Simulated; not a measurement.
Reactions of C2H4ClFSi, SMILES `C=C(F)[SiH2]Cl`.

Calculated with an electronic-structure code (gas phase, PBE0-D4/def2-TZVP geometries, no zero-point term in ΔE). CBS: MP2 limit from def2 TZ/QZ plus the TZ coupled-cluster correction, frozen cores. This one scheme is used for every species. Functionals use def2-TZVPP. B3LYP here is the variant with VWN-RPA as its local correlation; programs differ in this. Elements past krypton have def2 core potentials. For Br, I, Se outer-core shells are correlated without core-valence functions, which leaves a few kJ/mol of doubt a bond. Scalar relativity is left out up to krypton. One conformer a species, not always the lowest. Close contacts that the SMILES don't draw, and that count in the energies: Al···F 2.08 Å in `C=C(F)[SiH2][O][AlH2]`.

```csv
reaction,B3LYP-D4 (kJ/mol),PBE0-D4 (kJ/mol)
`C=C(F)[SiH2]Cl` + `F[SiH2]N[SiH3]` → `C=C(F)[SiH3]` + `F[SiH2]N[SiH2]Cl`,-14,-14
`C=C(F)[SiH2]Cl` → `F[C@H]1[SiH2][C@@H]1Cl`,229,208
`C=C(F)[SiH2]Cl` + fluoromethane → `C=C(F)CF` + `[SiH3]Cl`,18,13
`C=C(F)[SiH2]Cl` + `[OH][AlH2]` → `C=C(F)[SiH2][O][AlH2]` + HCl,-37,-29
`C=C(F)[SiH2]Cl` + `O[Si](O)(F)[SeH]` → `C=C(F)[SiH2][SeH]` + `O[Si](O)(F)Cl`,-9,-11
`C=C(F)[SiH2]Cl` + `[NH2][Al]([OH])[Br]` → `C=C(F)[SiH2]O` + `[NH2][Al]([Cl])[Br]`,-26,-26
`C=C(F)[SiH2]Cl` → `C=C(F)Cl` + `[SiH2]`,379,390
`C=C(F)[SiH2]Cl` + NH₃ → `C=C(F)[SiH2]N` + HCl,43,47
`C=C(F)[SiH2]Cl` + H₂O → `C=C(F)[SiH2]O` + HCl,3,10
`C=C(F)[SiH2]Cl` + `[SiH3]CI` → `Cl[SiH2]CI` + `C=C(F)[SiH3]`,-3,-2
```

(1) Give the CCSD(T)/CBS values in the same order. (Best estimate.)

Largest T1 diagnostic: 0.014, for `[SiH2]`.

Answers

(1) The program gave: -13, 227, 17, -41, -11, -27, 388, 44, 7, -3 kJ/mol.

Wall-clock times of runs on species here (2 to 12 atoms): PBE0-D4/def2-TZVPP single point (24 runs), 0.2 to 4.7 s each on 2 to 4 threads; PBE0-D4/def2-TZVP vibrational analysis (17 runs), 0.8 s to 2.4 min each on 2 to 4 threads, plus one NVIDIA H100 GPU for one of the runs. They ran on various AMD EPYC, Arm Neoverse and Intel Xeon processors (where recorded). Some hosts and some GPUs were shared with other jobs. The program was a development build.
